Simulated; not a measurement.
Isolated molecules relaxed with PBE0-D4/def2-TZVP; ΔE leaves out vibrations. CCSD(T)/CBS is the MP2 limit (def2-TZVPP, def2-QZVPP) plus CCSD(T) − MP2 in def2-TZVPP, frozen cores. This one scheme is used for every species. Functionals use def2-TZVPP. HSE06 is defined as in plane-wave codes. For Ge outer-core shells are correlated without core-valence functions, which leaves a few kJ/mol of doubt a bond. Scalar relativity is left out up to krypton.

Consider the formal exchange of groups at a Ge–C bond: `[CH3][GeH]([CH3])[CH3]` + `C#N` → `[CH3][GeH]([CH3])[C]#N` + CH₄.

| level | ΔE (kJ/mol) | difference from CCSD(T)/CBS |
| --- | --- | --- |
| PBE-D4 | -56.5 | -1.0 |
| BLYP-D4 | -58.7 | -3.2 |
| B97M-V | -61.4 | -5.9 |
| HSE06-D4 | -57.6 | -2.1 |
| B2PLYP | -60.5 | -5.0 |
| PBE0 | -58.4 | -2.9 |
| r2SCANh | -59.6 | -4.1 |
| r2SCAN0 | -59.6 | -4.1 |
| CAM-B3LYP | -60.8 | -5.3 |
| MP2/def2-SVP | -59.3 | -3.8 |
| CCSD/def2-SVP | -58.3 | -2.8 |
| CCSD/def2-TZVPP | -57.2 | -1.7 |
| CCSD(T)/def2-TZVPP | -57.2 | -1.7 |
| HF/def2-QZVPP | -67.7 | -12.2 |
| HF/CBS(def2) | -67.7 | -12.2 |
| MP2/CBS(def2) | -56.6 | -1.1 |
| CCSD(T)/CBS | -55.5 | 0 |

Largest T1 diagnostic among the species: 0.014.

In def2-TZVPP, CCSD(T) changes the Hartree–Fock value by +10.4 kJ/mol (the triples alone add +0.0 kJ/mol) and MP2 changes it by +9.3 kJ/mol. At CCSD(T), def2-SVP lies −3.1 kJ/mol from the extrapolated value and def2-TZVPP −1.7 kJ/mol. Leaving LDA and LC-ωPBE aside and taking each functional with its dispersion term where it has one, the values, not all of them listed here, spread over 6.6 kJ/mol, from BHLYP-D4 to revPBE-D4. LDA lies +4.1 kJ/mol from PBE without D4.

CCSD(T)/CBS has its own doubt, a few kJ/mol and more with outer-core shells, so smaller differences from it don't rank the levels.

Wall-clock times of runs on species here (3 to 14 atoms): revPBE-D4/def2-TZVPP single point (4 runs), 0.25 to 3 s each on 2 to 4 threads; BHLYP-D4/def2-TZVPP single point (4 runs), 0.25 to 3.9 s each on 2 to 4 threads; CCSD(T)/def2-QZVPP single point (2 runs), 3.6 to 4.8 s each on 2 threads; CCSD(T)/def2-TZVPP single point (4 runs), 0.55 s to 5.4 min each on 2 to 4 threads. The processor was Intel Xeon Platinum 8488C (where recorded). Some hosts were shared, so the times are rough. The program was a development build.
